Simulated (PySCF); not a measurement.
Screening by computed properties: pick the candidate that meets the target.

Species are written as SMILES; each is one conformer at its optimised geometry, gas phase, non-relativistic unless stated; the electronic structure was computed with PySCF and density fitting.

Dipoles, sizes and rotational constants follow the conformer. The torsions of the flexible species, by atom-mapped SMILES:
- `[CH3:1][CH:2]([CH3:3])[C@@H:4]1[GeH2:5][CH2:6][C@@H:7]1[F:8]`: C1–C2–C4–Ge5 170°
- `[CH2:1]=[CH:2][c:3]1[cH+:4][c:5]1[F:6]`: C1–C2–C3–C4 180°
- `[CH3:1][C:2]([CH3:3])([CH3:4])[S:5][Si:6]([CH3:7])([CH3:8])[Si:9]([CH3:10])([CH3:11])[Cl:12]`: C1–C2–S5–Si6 -163°, C2–S5–Si6–C7 -52°, S5–Si6–Si9–C10 -66°
- `[CH3:1][CH2:2][n:3]1[cH:4][cH:5][cH:6][cH:7]1`: C1–C2–N3–C4 -87°
- `[CH:1]#[C:2]/[C:3](=[CH:4]\[O:5][CH3:6])[O:7][CH:8]([F:9])[F:10]`: C3–C4–O5–C6 1°, C2–C3–O7–C8 -73°, C3–O7–C8–F9 169°

The conformers of `C[C@@]1([GeH3])CC[C@@H](F)C1` and `O=[PH](C1CCCCC1)C1CCCCC1` aren't listed.

Question: Wanted: HOMO–LUMO gap between 9.8 eV and 10 eV (CAM-B3LYP/def2-SVPD) and static isotropic polarisability above 90 au (CAM-B3LYP/def2-SVPD), at PBE0-D3(BJ)/def2-SVP geometries. Which candidate meets both?
A. `CC1=CC=C(C)N1`
B. `C1([PH](C2CCCCC2)=O)CCCCC1`
C. `n1(CC)cccc1`
D. `CC(C)[C@@H]1[GeH2][CH2][C@@H]1F`
E. `C=Cc1[cH+]c1F`
F. `C[Si]([Si](C)(SC(C)(C)C)C)(Cl)C`
G. `C[C@@]1([GeH3])CC[C@@H](F)C1`

Answer: D. Computed values:
```
                        species  HOMO–LUMO gap  static isotropic polarisability
                  CC1=CC=C(C)N1        8.07 eV                          78.7 au
                  C=Cc1[cH+]c1F        8.43 eV                          52.8 au
                    n1(CC)cccc1        8.60 eV                          77.0 au
C[Si]([Si](C)(SC(C)(C)C)C)(Cl)C        8.83 eV                         187.3 au
     C1([PH](C2CCCCC2)=O)CCCCC1        9.74 eV                         160.2 au
CC(C)[C@@H]1[GeH2][CH2][C@@H]1F        9.92 eV                         101.9 au
   C[C@@]1([GeH3])CC[C@@H](F)C1       10.08 eV                         100.2 au
```

Question: Wanted: lowest singlet excitation below 5.4 eV (TDDFT CAM-B3LYP/def2-SVPD) and HOMO energy above -7 eV (CAM-B3LYP/def2-SVPD), at PBE0-D3(BJ)/def2-SVP geometries. Which candidate meets both?
A. `C[C@@]1([GeH3])CC[C@@H](F)C1`
B. `Cc1ccc(C)[nH]1`
C. `CC(C)[C@@H]1[GeH2][CH2][C@@H]1F`
D. `CC(C)(C)S[Si](C)(C)[Si](C)(C)Cl`
E. `CCn1cccc1`

Answer: B. Computed values:
| species | lowest singlet excitation | HOMO energy |
| --- | --- | --- |
| Cc1ccc(C)[nH]1 | 5.32 eV | -6.80 eV |
| CC(C)(C)S[Si](C)(C)[Si](C)(C)Cl | 5.50 eV | -7.99 eV |
| CCn1cccc1 | 6.01 eV | -7.29 eV |
| CC(C)[C@@H]1[GeH2][CH2][C@@H]1F | 6.94 eV | -8.97 eV |
| C[C@@]1([GeH3])CC[C@@H](F)C1 | 7.35 eV | -9.19 eV |

Question: Wanted: vertical ionisation energy above 9.7 eV (ΔSCF CAM-B3LYP/def2-SVPD) and lowest triplet excitation (Tamm–Dancoff) below 4.2 eV (TDA CAM-B3LYP/def2-SVPD), at PBE0-D3(BJ)/def2-SVP geometries. Which candidate meets both?
A. `C[C@@]1([GeH3])CC[C@@H](F)C1`
B. `C=CC1=C(F)[CH+]1`
C. `Cc1ccc(C)[nH]1`
D. `CCn1cccc1`
E. `CC(C)[C@@H]1[GeH2][CH2][C@@H]1F`

Answer: B. Computed values:
| species | vertical ionisation energy | lowest triplet excitation (Tamm–Dancoff) |
| --- | --- | --- |
| Cc1ccc(C)[nH]1 | 7.50 eV | 4.08 eV |
| CCn1cccc1 | 8.05 eV | 4.29 eV |
| CC(C)[C@@H]1[GeH2][CH2][C@@H]1F | 9.58 eV | 6.13 eV |
| C[C@@]1([GeH3])CC[C@@H](F)C1 | 9.80 eV | 7.01 eV |
| C=CC1=C(F)[CH+]1 | 16.04 eV | 3.39 eV |

Question: Wanted: electronic spatial extent ⟨r²⟩ about the centre of nuclear charge above 1600 bohr² (CAM-B3LYP/def2-SVPD) and dipole moment above 1.8 D (CAM-B3LYP/def2-SVPD), at PBE0-D3(BJ)/def2-SVP geometries. Which candidate meets both?
A. `C#C/C(=C\OC)OC(F)F`
B. `CCn1cccc1`
C. `Cc1ccc(C)[nH]1`
D. `CC(C)[C@@H]1[GeH2][CH2][C@@H]1F`

Answer: A. Computed values:
```
                        species  electronic spatial extent ⟨r²⟩ about the centre of nuclear charge  dipole moment
                      CCn1cccc1                                                          777 bohr²         2.24 D
                 Cc1ccc(C)[nH]1                                                          811 bohr²         1.99 D
CC(C)[C@@H]1[GeH2][CH2][C@@H]1F                                                         1505 bohr²         1.65 D
             C#C/C(=C\OC)OC(F)F                                                         1673 bohr²         3.90 D
```

Timing: 8 timed runs behind this (TDDFT CAM-B3LYP/def2-SVPD; inputs of 10 to 37 atoms) needed 44 s to 13 min of wall time each (median 4.3 min), on 1 to 2 threads of various AMD EPYC, Arm Neoverse and Intel Xeon processors (where recorded). Some hosts were shared, so the times are rough.
